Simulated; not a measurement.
Pm2+, configuration [Xe] 4f5. Method: Dirac Kohn-Sham, PBE, spin-unpolarised, spherical densities, point nucleus; open shells are shared between the two j in proportion to 2j + 1; computed with a radial shooting solver on a logarithmic mesh with Libxc functionals.

X-ray form factor f0, the Fourier transform of the density (f0(0) = 59):

sin(theta)/lambda (1/angstrom)  f0 (electrons)
0.05                                    58.251
0.1                                     56.173
0.15                                    53.184
0.2                                     49.772
0.25                                    46.334
0.3                                     43.113
0.4                                     37.623
0.5                                     33.235
0.6                                     29.582
0.8                                     23.827
1                                       19.875
1.25                                    16.748
1.5                                     14.543
2                                       10.772

Cost: the run behind this took 0.15 s of wall time on one thread (processor not recorded).
